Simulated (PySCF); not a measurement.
# [Gd(CN)2]+: one run

[Gd(CN)2]+ (octet). PySCF 2.14.0, UKS PBE0, Gd def2-SVP with ECP28, C def2-SVP, N def2-SVP; non-relativistic Hamiltonian with scalar-relativistic core potentials where named; density fitting; no spin-orbit coupling. Purpose: basis and core treatment small-core/SVP.

```python
mol = gto.M(atom='''
Gd    -1.26018    -0.07133    -0.00000
C      0.08549     0.00484     1.83196
N      0.74311     0.04206     2.81618
C      0.08549     0.00484    -1.83196
N      0.74311     0.04206    -2.81618''',
    basis={'Gd': 'def2-SVP', 'C': 'def2-SVP', 'N': 'def2-SVP'},
    ecp={'Gd': 'def2-SVP'},
    charge=1, spin=7)
mf = dft.UKS(mol, xc='PBE0')
mf.grids.atom_grid = (75, 302)  # f atoms: unpruned, at least (60, 302)
mf = mf.density_fit()  # fitting sets: Gd def2-universal-JKFIT, C def2-universal-JKFIT, N def2-universal-JKFIT
mf.conv_tol = 1e-08; mf.max_cycle = 55
mf.kernel(dm0)  # dm0: free metal ions and neutral atoms
mf.nuc_grad_method().kernel()
```

Run from Python with OMP_NUM_THREADS=2; the lines above give its settings. Where DIIS fails, smearing, a level shift and second-order steps follow.
It took 6.5 min on 2 threads of Intel(R) Xeon(R) Platinum 8259CL CPU @ 2.50GHz (Skylake/Cascade Lake), with other jobs on the host.

**Question.** Where do the frontier levels lie, over both spins?

**Answer.** HOMO -14.14 eV, LUMO -10.85 eV. The state is spin-contaminated.

**Question.** What are the Mulliken charges and spins?

**Answer.** 
| atom | charge (e) | spin (e) |
| --- | --- | --- |
| Gd1 | 1.738 | 6.810 |
| C2 | -0.366 | 0.103 |
| N3 | -0.003 | -0.008 |
| C4 | -0.366 | 0.103 |
| N5 | -0.003 | -0.008 |

**Question.** What forces act on the atoms (eV/Å)?

**Answer.** 
```
Gd   0.01  0.01  0.00
C    1.10  0.06  1.41
N   -1.11 -0.06 -1.62
C    1.10  0.06 -1.41
N   -1.11 -0.06  1.62
```
Forces carry noise of the integration grid, about 0.01 to 0.03 eV/Å.

The geometry was relaxed with BP86 (Gd lcecp-1-SVP with ECP53, C def2-SVP, N def2-SVP).

Open shells may have lower solutions than the one found.
